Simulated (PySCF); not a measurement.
# The third ionisation energy along the 6p block

Calculated with PySCF 2.14 from differences of total energies of unrestricted determinants, without spin-orbit coupling. Values in eV. The last column holds reference values (NIST; (s) semi-empirical, (t) theoretical, else measured). Unmarked ones compare directly (S terms, centres of terms, or small fine structure); those marked * lie between the lowest fine-structure levels and include a spin-orbit shift.

| element | configurations | LDA | PBE0 | SCS-MP2 (valence) | MP2 (valence and next inner shell) | SCS-MP2 (valence and next inner shell) | CCSD (valence) | reference |
| --- | --- | --- | --- | --- | --- | --- | --- | --- |
| Tl (aug-cc-pwCVTZ-DK3, spin-free X2C) | [Xe] 4f14 5d10 6s1 → [Xe] 4f14 5d10 | 30.744 | 29.949 | n/a | 29.915 | 29.625 | n/a | 29.852 |
| Bi (aug-cc-pwCVTZ-DK3, spin-free X2C) | [Xe] 4f14 5d10 6s2 6p1 → [Xe] 4f14 5d10 6s2 | 23.937 | 23.704 | 23.289 | 23.609 | 23.501 | 23.350 | 25.571 * |
| Po (aug-cc-pwCVTZ-DK3, spin-free X2C) | [Xe] 4f14 5d10 6s2 6p2 → [Xe] 4f14 5d10 6s2 6p1 | 26.402 | 26.206 | 25.864 | 26.233 | 26.082 | 25.958 | 27.3 ± 0.7 (s) * |
| At (aug-cc-pwCVTZ-DK3, spin-free X2C) | [Xe] 4f14 5d10 6s2 6p3 → [Xe] 4f14 5d10 6s2 6p2 | 28.860 | 28.735 | 28.496 | 28.909 | 28.709 | 28.616 | 26.58 ± 0.05 (s) * |
| Rn (aug-cc-pwCVTZ-DK3, spin-free X2C) | [Xe] 4f14 5d10 6s2 6p4 → [Xe] 4f14 5d10 6s2 6p3 | 29.075 | 28.695 | 28.276 | 28.491 | 28.473 | 28.337 | 29.4 ± 1 (s) * |

Question: Fill in the row of Pb (aug-cc-pwCVTZ-DK3, spin-free X2C) ([Xe] 4f14 5d10 6s2 → [Xe] 4f14 5d10 6s1).

Answer: LDA 32.592; PBE0 31.746; SCS-MP2 (valence) 30.476; MP2 (valence and next inner shell) 32.047; SCS-MP2 (valence and next inner shell) 31.885; CCSD (valence) 30.535; reference 31.937 (eV).

For Po, At, Rn a determinant mixes LS terms or the coupling is close to jj, so these rows are model values.

"Valence" correlates the outer s and p shells and, in groups 3 to 12 and the f block, the outer d or f shell, open or full, or the next shell where the ion has no valence electron left; the wider scheme adds the next inner shell.
